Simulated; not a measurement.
Values are calculated unless marked as measured or tabulated.
All-electron atom: Md+ in [Rn] 5f13 6d0.5 7p0.5 (fractional occupations, a model configuration). Code: a radial shooting solver on a logarithmic mesh with Libxc functionals. Model: scalar-relativistic Kohn-Sham, BLYP, spin-polarised, spherical densities, finite nucleus; open shells are filled with parallel spins first (spin-orbit coupling, left out, can overturn this in heavy ions); Fermi nuclear charge, rms radius 5.89 fm (estimated from 0.836 A^(1/3) + 0.57 fm).

Normalised radial functions P(r) = r R(r), r in bohr:

r	5f up
0.0009565	0.0000
0.001328	0.0000
0.001843	0.0000
0.002559	0.0000
0.003552	0.0000
0.00497	0.0000
0.0069	0.0001
0.009578	0.0002
0.0133	0.0007
0.01846	0.0021
0.02562	0.0064
0.03557	0.0183
0.04938	0.0484
0.06854	0.1155
0.09515	0.2398
0.1321	0.4126
0.1834	0.5450
0.2566	0.4567
0.3562	0.0325
0.4945	-0.5761
0.6864	-0.9921
0.9529	-0.9929
1.323	-0.7210
1.836	-0.4165
2.549	-0.1989
3.539	-0.0771
4.912	-0.0223
6.819	-0.0041
9.466	-0.0004
13.14	0.0000

5f up: eigenvalue -12.892 eV, 1 radial node at r = 0.363 bohr, <r> = 1.08 bohr, 90 % of the charge inside 1.76 bohr.

Cost: the calculation behind this took 0.42 s (wall time) on one thread (processor not recorded).
